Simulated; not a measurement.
`N[B]([GeH3])CF` + `C=COC=O` → `C=CB(N)CF` + `O=C[O][GeH3]`  (formal exchange of groups at a B–Ge bond)

Computed with an electronic-structure code on PBE0-D4/def2-TZVP structures; ΔE is electronic, products minus reactants. CCSD(T)/CBS is the MP2 limit (def2-TZVPP, def2-QZVPP) plus CCSD(T) − MP2 in def2-TZVPP, frozen cores. DFT in def2-TZVPP. B3LYP here is the variant with VWN-RPA as its local correlation; programs differ in this. For Ge outer-core shells are correlated without core-valence functions, which leaves a few kJ/mol of doubt a bond. Scalar relativity is left out up to krypton. Each species was taken in one conformer, which may not be the lowest.

```
             level  ΔE (kcal/mol)
               PBE          -25.1
             B3LYP          -28.2
SCS-MP2/def2-TZVPP          -31.7
   CCSD/def2-TZVPP          -30.1
```

Task: What does CCSD(T)/CBS give? (Estimate.)

Result: Computed: -29.3 kcal/mol. The listed levels differ from it by 4.2, 1.1, -2.4, -0.8 kcal/mol.

Largest T1 diagnostic among the species: 0.015.

In def2-TZVPP, CCSD(T) changes the Hartree–Fock value by +3.6 kcal/mol (the triples alone add +0.4 kcal/mol) and MP2 changes it by +1.9 kcal/mol. From PBE to PBE0 (25 % exact exchange), in def2-TZVPP and without D4, ΔE moves by −1.4 kcal/mol.

CCSD(T)/CBS has its own doubt, a few kJ/mol and more with outer-core shells, so smaller differences from it don't rank the levels.

Wall-clock times of runs on species here (8 to 13 atoms): PBE0-D4/def2-TZVPP single point (4 runs), 2 to 4.1 s each; CCSD(T)/def2-TZVPP single point (4 runs), 33 s to 7.4 min each. They ran on 2 to 4 threads of Arm Neoverse V1 or Intel Xeon 6975P-C. The hosts were shared with other jobs. The program was a development build.
